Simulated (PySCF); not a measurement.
# Telling isomers of C₄H₁₁FO₂Si apart by NMR

PySCF 2.14.0 with density-fitted response routines calculation with shielding tensors at PBE0/pcSseg-1 (GIAO) and GFN2-xTB geometry; non-relativistic Hamiltonian, equivalent nuclei averaged, no solvent model, a single conformation.

Chemical shifts δ = σref − σ; ¹H, ¹³C against TMS, all at this level. Splittings of carbon signals by F and P are missing where no couplings were computed. Where no couplings were computed, multiplicities follow the n + 1 count of equivalent neighbours, and m marks all less simple cases (inequivalent or close neighbours, rings, F or P nearby). Shifts are as computed. Against solution values, carbons near 30 ppm lie about +3 ppm off and those near 130 ppm about +5 ppm. Of 1211 compounds with measured shifts, 218 miss one by over three times the rms of a fit or turn the order of signals round; such compounds aren't used in these exercises.

(1) Tabulate the signals of `CO[SiH](OC)[C@H](C)F`, `CO[C@@H](F)[C@@H](C)O[SiH3]`, `CC[Si](F)(OC)OC` and their relative energies.

(2) What is the quickest way to tell CO[SiH](OC)[C@H](C)F from CO[C@@H](F)[C@@H](C)O[SiH3]?

(3) What is the quickest way to tell CO[C@@H](F)[C@@H](C)O[SiH3] from CC[Si](F)(OC)OC?

(4) What is the quickest way to tell CO[SiH](OC)[C@H](C)F from CC[Si](F)(OC)OC?

Results:

(1) 
```json
{"SMILES": "CO[SiH](OC)[C@H](C)F", "carbon types": "1×CH 3×CH3", "δC": "91.5, 52.6, 52.5, 18.6", "δH": "4.80 (m, 1H), 4.78 (m, 1H), 4.01 (s, 3H), 3.85 (s, 3H), 1.37 (m, 3H)", "E rel. (kcal/mol)": "56.8"}
{"SMILES": "CO[C@@H](F)[C@@H](C)O[SiH3]", "carbon types": "2×CH 2×CH3", "δC": "117.0, 73.3, 56.4, 20.7", "δH": "5.13 (m, 1H), 4.86 (s, 3H), 3.97 (m, 1H), 3.83 (s, 3H), 1.31 (d, 3H)", "E rel. (kcal/mol)": "84.6"}
{"SMILES": "CC[Si](F)(OC)OC", "carbon types": "1×CH2 3×CH3", "δC": "52.9, 8.7, 6.5", "δH": "3.92 (s, 6H), 0.97 (t, 3H), 0.59 (m, 2H)", "E rel. (kcal/mol)": "0.0"}
```

Energies are electronic energies at PBE0/pcSseg-1 on these geometries, without zero-point or thermal terms, each for the one conformer computed, which needn't be the lowest.

(2) Both give the same number of carbon signals, but DEPT or the intensities differ. The first has an sp3 CH bonded to F and Si at 91.5 ppm, the second an sp3 CH bonded to F and O at 117.0 ppm.

(3) Count the carbon signals: 4 against 3. The first has an sp3 CH bonded to F and O at 117.0 ppm, the second an sp3 CH2 bonded to Si at 6.5 ppm. Their most deshielded carbons lie at 117.0 and 52.9 ppm. In the proton spectra the most deshielded non-exchanging signals are 5.13 (m, 1H) and 3.92 (s, 6H).

(4) Count the carbon signals: 4 against 3. The first has an sp3 CH bonded to F and Si at 91.5 ppm, the second an sp3 CH2 bonded to Si at 6.5 ppm. Their most deshielded carbons lie at 91.5 and 52.9 ppm. In the proton spectra the most deshielded non-exchanging signals are 4.80 (m, 1H) and 3.92 (s, 6H).

Cost: 3 timed runs behind this (PBE0/pcSseg-1 NMR shielding; inputs of 19 atoms) took 38 to 48 s of wall time each, on one thread of Arm Neoverse V1. The hosts were shared with other jobs, which can slow a run.
